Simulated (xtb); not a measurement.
xtb input (GFN2-xTB):

```bash
xtb mol.xyz --gfn 2 --ohess tight --chrg 1 --uhf 1
```
mol.xyz:
```
4

Bi    -0.01983465    -0.03161187     0.85484687
F     -1.36144494    -1.00785862    -0.25249636
F     -0.21846674     1.64100896    -0.29541996
F      1.52836160    -0.64587742    -0.28875334
```

Output:

```
-----------------------------------------------------------
     |                   =====================                   |
     |                           x T B                           |
     |                   =====================                   |
     |                         S. Grimme                         |
     |          Mulliken Center for Theoretical Chemistry        |
     |                    University of Bonn                     |
      -----------------------------------------------------------

   xtb is free software: you can redistribute it and/or modify it under
   the terms of the GNU Lesser General Public License as published by
   the Free Software Foundation, either version 3 of the License, or
   (at your option) any later version.

   xtb is distributed in the hope that it will be useful,
   but WITHOUT ANY WARRANTY; without even the implied warranty of
   MERCHANTABILITY or FITNESS FOR A PARTICULAR PURPOSE.  See the
   GNU Lesser General Public License for more details.

   Cite this work as:
   * C. Bannwarth, E. Caldeweyher, S. Ehlert, A. Hansen, P. Pracht,
     J. Seibert, S. Spicher, S. Grimme, WIREs Comput. Mol. Sci., 2020, 11,
     e01493. DOI: 10.1002/wcms.1493

   for GFN2-xTB:
   * C. Bannwarth, S. Ehlert and S. Grimme., J. Chem. Theory Comput., 2019,
     15, 1652-1671. DOI: 10.1021/acs.jctc.8b01176
   for GFN1-xTB:
   * S. Grimme, C. Bannwarth, P. Shushkov, J. Chem. Theory Comput., 2017,
     13, 1989-2009. DOI: 10.1021/acs.jctc.7b00118
   for GFN0-xTB:
   * P. Pracht, E. Caldeweyher, S. Ehlert, S. Grimme, ChemRxiv, 2019, preprint.
     DOI: 10.26434/chemrxiv.8326202.v1
   for GFN-FF:
   * S. Spicher and S. Grimme, Angew. Chem. Int. Ed., 2020, 59, 15665-15673.
     DOI: 10.1002/anie.202004239

   for ALPB and GBSA implicit solvation:
   * S. Ehlert, M. Stahn, S. Spicher, S. Grimme, J. Chem. Theory Comput.,
     2021, 17, 4250-4261. DOI: 10.1021/acs.jctc.1c00471

   for ddCOSMO and CPCM-X implicit solvation:
   * M. Stahn, S. Ehlert, S. Grimme, J. Phys. Chem. A,
     2023, XX, XXXX-XXXX. DOI: 10.1021/acs.jpca.3c04382

   for DFT-D4:
   * E. Caldeweyher, C. Bannwarth and S. Grimme, J. Chem. Phys., 2017,
     147, 034112. DOI: 10.1063/1.4993215
   * E. Caldeweyher, S. Ehlert, A. Hansen, H. Neugebauer, S. Spicher,
     C. Bannwarth and S. Grimme, J. Chem. Phys., 2019, 150, 154122.
     DOI: 10.1063/1.5090222
   * E. Caldeweyher, J.-M. Mewes, S. Ehlert and S. Grimme, Phys. Chem. Chem. Phys.
     2020, 22, 8499-8512. DOI: 10.1039/D0CP00502A

   for sTDA-xTB:
   * S. Grimme and C. Bannwarth, J. Chem. Phys., 2016, 145, 054103.
     DOI: 10.1063/1.4959605

   in the mass-spec context:
   * V. Asgeirsson, C. Bauer and S. Grimme, Chem. Sci., 2017, 8, 4879.
[...]
                xx          xy          yy          xz          yz          zz
 q only:       -3.194       0.001      -3.199      -0.055      -0.038       6.394
  q+dip:       -4.221       0.001      -4.227      -0.061      -0.043       8.448
   full:       -4.249       0.002      -4.256      -0.060      -0.044       8.505

           -------------------------------------------------
          |                Geometry Summary                 |
           -------------------------------------------------

      molecular mass/u    :      265.9756086
   center of mass at/Å    :       -0.0126676      -0.0080217       0.6101291
  moments of inertia/u·Å² :        0.1378538E+03   0.1380092E+03   0.1614011E+03
rotational constants/cm⁻¹ :        0.1222863E+00   0.1221486E+00   0.1044456E+00

 * 3 selected distances

     #   Z          #   Z                                           value/Å
     1  83 Bi       2   9 F                                       2.0267176 (min)
     1  83 Bi       3   9 F                                       2.0277143 (max)
     1  83 Bi       4   9 F                                       2.0273827

 * 1 distinct bonds (by element types)

   Z      Z             #   av. dist./Å        max./Å        min./Å
   9 F   83 Bi          3     2.0272715     2.0277143     2.0267176

           -------------------------------------------------
          |               Frequency Printout                |
           -------------------------------------------------
 projected vibrational frequencies (cm⁻¹)
eigval :       -0.00    -0.00    -0.00     0.00     0.00     0.00
eigval :      124.00   124.13   135.65   342.58   343.11   388.23
 reduced masses (amu)
   1: 27.42   2: 47.26   3: 96.46   4:172.13   5:156.38   6: 95.93   7: 25.62   8: 25.63
   9: 44.42  10: 36.20  11: 36.19  12: 34.29
 IR intensities (km·mol⁻¹)
   1:  3.13   2:  6.94   3:  5.94   4:  5.14   5:  5.67   6:  2.78   7:  5.06   8:  5.14
   9: 14.75  10:  0.08  11:  0.08  12:  4.28
 Raman intensities (Ä⁴*amu⁻¹)
   1:  0.00   2:  0.00   3:  0.00   4:  0.00   5:  0.00   6:  0.00   7:  0.00   8:  0.00
   9:  0.00  10:  0.00  11:  0.00  12:  0.00
 output can be read by thermo (or use thermo option).
 writing <g98.out> molden fake output.
 recommended (thermochemical) frequency scaling factor: 1.0
           -------------------------------------------------
          |             Thermodynamic Functions             |
           -------------------------------------------------

c3v symmetry found (for desy threshold:  0.10E+00) used in thermo

          ...................................................
          :                      SETUP                      :
          :.................................................:
          :  # frequencies                           6      :
          :  # imaginary freq.                       0      :
          :  linear?                             false      :
          :  only rotor calc.                    false      :
          :  symmetry                              c3v      :
          :  rotational number                       3      :
          :  scaling factor                  1.0000000      :
          :  rotor cutoff                   50.0000000 cm⁻¹ :
          :  imag. cutoff                  -20.0000000 cm⁻¹ :
          :.................................................:

    mode    ω/cm⁻¹     T·S(HO)/kcal·mol⁻¹    T·S(FR)/kcal·mol⁻¹   T·S(vib)
   ------------------------------------------------------------------------
Note: The following floating-point exceptions are signalling: IEEE_UNDERFLOW_FLAG IEEE_DENORMAL
normal termination of xtb
       1    124.00    -0.90548 ( 97.42%)    -0.78720 (  2.58%)    -0.90243
       2    124.13    -0.90490 ( 97.43%)    -0.78690 (  2.57%)    -0.90188
       3    135.65    -0.85402 ( 98.19%)    -0.76064 (  1.81%)    -0.85232
   ------------------------------------------------------------------------

   temp. (K)  partition function   enthalpy   heat capacity  entropy
                                   cal/mol     cal/K/mol   cal/K/mol   J/K/mol
 298.15  VIB   18.5                 1949.918     10.385     12.316
         ROT  0.446E+05              888.752      2.981     24.256
         INT  0.827E+06             2838.670     13.366     36.572
         TR   0.420E+28             1481.254      4.968     42.615
         TOT                        4319.9244    18.3343    79.1869   331.3179

       T/K    H(0)-H(T)+PV         H(T)/Eh          T*S/Eh         G(T)/Eh
   ------------------------------------------------------------------------
    298.15    0.688424E-02    0.102051E-01    0.376242E-01   -0.274191E-01
   ------------------------------------------------------------------------

         :::::::::::::::::::::::::::::::::::::::::::::::::::::
         ::                  THERMODYNAMIC                  ::
         :::::::::::::::::::::::::::::::::::::::::::::::::::::
         :: total free energy         -16.041312048025 Eh   ::
         ::.................................................::
         :: total energy              -16.013892947886 Eh   ::
         :: zero point energy           0.003320907497 Eh   ::
         :: G(RRHO) w/o ZPVE           -0.030740007636 Eh   ::
         :: G(RRHO) contrib.           -0.027419100139 Eh   ::
         :::::::::::::::::::::::::::::::::::::::::::::::::::::

optimized geometry written to: xtbopt.xyz

           -------------------------------------------------
          | TOTAL ENERGY              -16.013892947886 Eh   |
          | TOTAL ENTHALPY            -16.003687802720 Eh   |
          | TOTAL FREE ENERGY         -16.041312048025 Eh   |
          | GRADIENT NORM               0.000198971699 Eh/α |
          | HOMO-LUMO GAP               7.656079628125 eV   |
           -------------------------------------------------

------------------------------------------------------------------------
------------------------------------------------------------------------
 total:
 SCF:
 ANC optimizer:
 analytical hessian:
```
